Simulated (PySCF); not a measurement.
Working out the ionisation energy of Rn

Rn [Rn] (1S) → Rn⁺ [Xe] 4f14 5d10 6s2 6p5 (2P). Calculation: PySCF 2.14, in def2-TZVPPD with the def2 core potential (60 electrons) (7s6p4d2f, 59 functions); scalar relativity through the core potential. Frozen: nothing. Energies in hartree (1 hartree = 27.21139 eV):

```json
{"part": "UHF", "Rn (lower)": "-287.543012", "Rn⁺ (upper)": "-287.147572"}
{"part": "MP2 opposite-spin", "Rn (lower)": "-0.410185", "Rn⁺ (upper)": "-0.389285"}
{"part": "MP2 same-spin", "Rn (lower)": "-0.237849", "Rn⁺ (upper)": "-0.225287"}
```

What does Hartree-Fock give?

(-287.147572) − (-287.543012) = 0.395440 hartree = 10.760 eV.

What do MP2 and SCS-MP2 (6/5 opposite-spin, 1/3 same-spin) give?

The opposite-spin parts differ by 0.569 eV and the same-spin parts by 0.342 eV. MP2: 10.760 + (0.569) + (0.342) = 11.671 eV. SCS-MP2: 10.760 + 1.2 × (0.569) + (0.342)/3 = 11.557 eV.

Reference: 10.748 eV (measured; NIST Atomic Spectra Database, ionization energies), between the lowest levels; spin-orbit coupling is absent from the calculation.

What remains against the reference includes basis incompleteness and correlation beyond second order.
